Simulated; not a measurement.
Consider the redistribution: `C[SiH2]N[SiH](O)O` + `C[NH][ZnH]` → `C[SiH2][NH][ZnH]` + `CN[SiH](O)O`.

Program: an electronic-structure code. Geometries: PBE0-D4/def2-TZVP. ΔE: electronic, gas phase. CCSD(T)/CBS is the MP2 limit (def2-TZVPP, def2-QZVPP) plus CCSD(T) − MP2 in def2-TZVPP, frozen cores. DFT in def2-TZVPP. B3LYP here is the variant with VWN-RPA as its local correlation; programs differ in this. Scalar relativity is left out up to krypton. One conformer a species, not always the lowest.

Problem. Is it downhill or uphill in electronic energy at CCSD(T)/CBS, and by how much? (Best estimate.)

Solution. The calculation gave: Downhill: ΔE = -18.4 kJ/mol.

Problem. What do these levels give: PBE-D4, r2SCAN-D4, PBE0-D4, ωB97M-V, B2PLYP, B3LYP, SCS-MP2/def2-TZVPP, MP2/def2-QZVPP, SCS-MP2/def2-QZVPP, HF/CBS(def2), MP2/CBS(def2), CCSD/CBS(def2)? (An estimate is asked.)

Solution. The program gave: PBE-D4 -15.4, r2SCAN-D4 -17.6, PBE0-D4 -17.2, ωB97M-V -17.4, B2PLYP -16.2, B3LYP -14.6, SCS-MP2/def2-TZVPP -18.2, MP2/def2-QZVPP -18.7, SCS-MP2/def2-QZVPP -18.3, HF/CBS(def2) -19.0, MP2/CBS(def2) -18.8, CCSD/CBS(def2) -18.5 kJ/mol.

Largest T1 diagnostic among the species: 0.015.

Wall-clock times of runs on species here: CCSD(T)/def2-TZVPP single point (2 runs), 11 s to 3.7 min each. They ran on 2 to 4 threads of AMD EPYC 7R13 or Arm Neoverse V1, plus one NVIDIA H100 GPU for one of the runs. Shared hosts and GPUs; development build.
